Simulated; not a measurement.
Reaction (ligand exchange at the Si–S bond): `C[SiH](S)Br` + NH₃ → `C[SiH](N)Br` + H₂S

Calculated with an electronic-structure code (gas phase, PBE0-D4/def2-TZVP geometries, no zero-point term in ΔE). CCSD(T)/CBS adds triple-zeta CCSD(T) − MP2 to the extrapolated MP2 energy (def2 sets, frozen cores). This one scheme is used for every species. Functionals use def2-TZVPP. B3LYP here is the variant with VWN-RPA as its local correlation; programs differ in this. HSE06 is defined as in plane-wave codes. For Br outer-core shells are correlated without core-valence functions, which leaves a few kJ/mol of doubt a bond. Scalar relativity is left out up to krypton. Each species was taken in one conformer, which may not be the lowest.

```tsv
level	ΔE (kcal/mol)	difference from CCSD(T)/CBS
B97M-V	0.3	0.2
PBE0-D4	1.2	1.1
B3LYP-D4	-0.5	-0.6
r2SCAN0-D4	0.0	-0.1
BHLYP-D4	-1.1	-1.2
ωB97M-V	-0.6	-0.7
B2PLYP	-0.9	-1.0
r2SCAN0	-0.1	-0.2
HSE06	0.8	0.7
CAM-B3LYP	-2.4	-2.5
CCSD/def2-SVP	-1.8	-1.9
SCS-MP2/def2-TZVPP	-0.7	-0.8
CCSD/def2-TZVPP	-1.3	-1.4
CCSD(T)/def2-TZVPP	-0.6	-0.7
HF/CBS(def2)	-3.3	-3.4
MP2/CBS(def2)	1.0	0.9
CCSD(T)/CBS	0.1	0
```

Largest T1 diagnostic among the species: 0.009.

From BLYP to BHLYP (50 % exact exchange), in def2-TZVPP and without D4, ΔE moves by −1.2 kcal/mol. Leaving LDA and LC-ωPBE aside and taking each functional with its dispersion term where it has one, the values, not all of them listed here, spread over 3.8 kcal/mol, from CAM-B3LYP-D4 to revPBE-D4. LDA lies −1.5 kcal/mol from PBE without D4.

CCSD(T)/CBS has its own doubt, a few kJ/mol and more with outer-core shells, so smaller differences from it don't rank the levels.

Wall-clock times of runs on species here (3 to 10 atoms): revPBE-D4/def2-TZVPP single point (4 runs), 0.15 to 1.9 s each; CAM-B3LYP-D4/def2-TZVPP single point (4 runs), 0.25 to 3.6 s each; B97M-V/def2-TZVPP single point (4 runs), 0.55 to 8.5 s each; PBE0-D4/def2-TZVP vibrational analysis (4 runs), 2.9 s to 2.2 min each. They ran on 2 to 4 threads of AMD EPYC 7R13 or Arm Neoverse V2 (where recorded). Some hosts were shared, so the times are rough. The program was a development build.
